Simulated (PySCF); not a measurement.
# 19F chemical shifts

PySCF 2.14 calculation with geometry: GFN2-xTB and GIAO PBE0/pcSseg-1 shieldings; one computed conformer, non-relativistic Hamiltonian, in vacuum, one averaged value for each set of equivalent atoms.

Shieldings were converted by a linear fit to measured shifts: 19F: δ = 146.13 − 0.903σ +14.6 on sp3 carbon (rms 6.0 ppm, 223 shifts, 7.0 ppm with the 5 outliers that the fit left out vs CFCl3, solution or neat liquid). Occasional misses reach two or three times the rms, and more in compound classes unlike the fitted ones.

**Question.** Give the 19F shifts of `O=C[C@@H](F)[C@H]1C=CSSC1`, `O=P1(C(F)(F)F)CCOCC1`.

**Answer.** 
```json
{"compound": "O=C[C@@H](F)[C@H]1C=CSSC1", "environment": "fluorine on an sp3 carbon", "δ (ppm)": "-197.8"}
{"compound": "O=P1(C(F)(F)F)CCOCC1", "environment": "fluorine of a CF3 group (×3)", "δ (ppm)": "-75.0"}
```

**Question.** Match the shifts -61.4, -70.1, -201.5 ppm to `N#C[C@@H](F)/C=N\[SiH3]`, `N#C/C=C(\F)[SiH2]N`, `FC(F)(F)c1cpccp1`.

**Answer.** -61.4: FC(F)(F)c1cpccp1 (fluorine of a CF3 group); -70.1: N#C/C=C(\F)[SiH2]N (vinylic fluorine); -201.5: N#C[C@@H](F)/C=N\[SiH3] (fluorine on an sp3 carbon).

Cost: 5 timed runs behind this (PBE0/pcSseg-1 NMR shielding; inputs of 12 to 19 atoms) took 36 s to 3.2 min of wall time each (median 41 s), on one thread of various Arm Neoverse and Intel Xeon processors (where recorded). Some hosts were shared, so the times are rough.
